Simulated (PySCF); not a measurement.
Simulated absorption spectrum

C4H9NO2Si.
Numbering: `[CH3:1][O:2][SiH2:3]/[N:4]=[C:5](/[CH3:6])[CH:7]=[O:8]` (hydrogens: H9, H10, H11 on C1; H12, H13 on Si3; H14, H15, H16 on C6; H17 on C7)

Level of theory: TDDFT wB97X-D/def2-SVPD, vertical, gas phase, core orbitals frozen in the response in PySCF. Isolated species at its GFN2-xTB geometry (one conformer only). Torsions of this conformer, `[CH3:1][O:2][SiH2:3]/[N:4]=[C:5](/[CH3:6])[CH:7]=[O:8]`: C1–O2–Si3–N4 58°, O2–Si3–N4–C5 163°, N4–C5–C7–O8 5°.

Each state is given a Gaussian of 0.3 eV full width at half maximum, with ε(max) = 2.175×10⁸ f / Δν̃ (Δν̃ the width in cm⁻¹). The width is an assumption, not a result. The curve ends short of the highest state used, and states not computed would add to its high-energy end.

```tsv
E (eV)	ε (L mol⁻¹ cm⁻¹)
2.46	0
2.60	1
2.74	5
2.88	12
3.03	8
3.17	1
3.31	0
3.45	0
3.60	0
3.74	0
3.88	2
4.02	8
4.17	9
4.31	3
4.45	0
4.59	0
4.74	2
4.88	71
5.02	709
5.16	2124
5.31	2194
5.45	3635
5.59	7435
5.73	5120
5.88	976
6.02	1066
6.16	4152
6.30	5125
6.45	1857
6.59	395
```

**Question.** Where are the band maxima, and which computed states make them?

**Answer.** 427 nm (2.91 eV), ε about 13, made up of S1 (100%); 302 nm (4.11 eV), ε about 9.9, made up of S2 (100%); 237 nm (5.23 eV), ε about 2400, made up of S3 (97%); 221 nm (5.62 eV), ε about 7600, made up of S4 (100%); 198 nm (6.25 eV), ε about 5400, made up of S5 (99%) (ε in L mol⁻¹ cm⁻¹; maxima over ε = 5, shares over 10%). The states used: S1 2.91 eV (f 0.0001); S2 4.11 eV (f 0.0001); S3 5.22 eV (f 0.026); S4 5.62 eV (f 0.084); S5 6.25 eV (f 0.060); S6 6.51 eV (f 0.0027); S7 6.96 eV (f 0.022); S8 7.19 eV (f 0.011).

**Question.** What would ε be at 5.62 eV, the highest of these maxima, with half the width (0.15 eV)?

**Answer.** About 15100 L mol⁻¹ cm⁻¹ against 7590, a factor of about 1.99; a lone state at its own centre would give exactly 2.

**Question.** Does any computed singlet lie in the visible range?

**Answer.** S1 lies in the visible range (380 to 750 nm), at 427 nm, dark in the vertical dipole picture (f under 0.0005); light of that wavelength is violet, and its complementary colour is yellow-green; a Tamm–Dancoff triplet lies at 513 nm, without intensity as long as spin–orbit coupling is left out.

**Question.** On this curve, what absorbance would a 10⁻⁴ mol/L sample give at 222 nm over a 1 cm path?

**Answer.** 222 nm is 5.585 eV, where ε is about 7400 L mol⁻¹ cm⁻¹, so A = ε c l ≈ 0.74 (Beer–Lambert, with the gas-phase spectrum and the assumed width).

Time: 1.9 min; peak memory 1.1 GiB. Hardware: one thread, Arm Neoverse N1 (aarch64), shared host.
